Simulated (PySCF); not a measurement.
## CH4F2Ge

The system: CH4F2Ge, a small molecule; neutral, singlet. The structure, one conformer, was relaxed in the gas phase by PBE0-D3(BJ)/def2-SVP. No frequency run checks that it is a minimum.

SMILES: [CH3][GeH]([F])[F]

```xyz
8

Ge   -0.532    0.608    0.299
C     0.767   -0.654   -0.343
F    -1.697    0.878   -0.956
F    -1.442   -0.134    1.575
H    -0.087    1.983    0.805
H     1.470   -0.921    0.459
H     1.325   -0.229   -1.189
H     0.243   -1.561   -0.679
```
(Å; atoms numbered from 1)

Shieldings: GIAO PBE0/pcSseg-2. Shifts are against computed references at the same level: C TMS (σ 184.1 ppm), H TMS (σ 31.24 ppm). Core levels by delta-SCF with SCAN, pcX-2 on the ionised atom and pcseg-1 elsewhere, spin-free X2C; from the vacuum level, for chosen atoms.

**Question.** Give the NMR and core-level values of the distinct atoms.

**Answer.** 
| atoms | bonded to | σ (ppm) | δ (ppm) | core level (eV) |
| --- | --- | --- | --- | --- |
| Ge1 | 1 C + 2 F + 1 H | 1271.1 | - | - |
| C2 | 1 Ge + 3 H | 183.9 | 0.2 | 1s 291.33 |
| F3 F4 | 1 Ge | 347.1 | - | 1s 691.64 |
| H5 | 1 Ge | 25.29 | 5.95 | - |
| H6 H7 H8 | 1 C | 30.57 | 0.67 | - |

Values are those of this one static structure, with the three H of a rotating XH3 group averaged; atoms that internal rotation interchanges would show their mean in an NMR spectrum.

**Question.** By CAM-B3LYP/def2-SVPD (TDDFT singlets, Tamm-Dancoff triplets, ionisation by delta-SCF), where does absorption start, and what does vertical ionisation take?

**Answer.** The lowest singlet lies at 8.41 eV (f 0.003), the strongest of the first 6 at 9.53 eV (f 0.367), the lowest triplet at 7.94 eV; vertical ionisation takes 12.08 eV.

Shieldings and excitations lack spin-orbit coupling, which matters at and next to atoms heavier than Zn.

The 3 runs behind this took 90 s in all, one thread each of Arm Neoverse N1 on a shared host, launched as `OMP_NUM_THREADS=1 python cluster_run.py task.json out`.
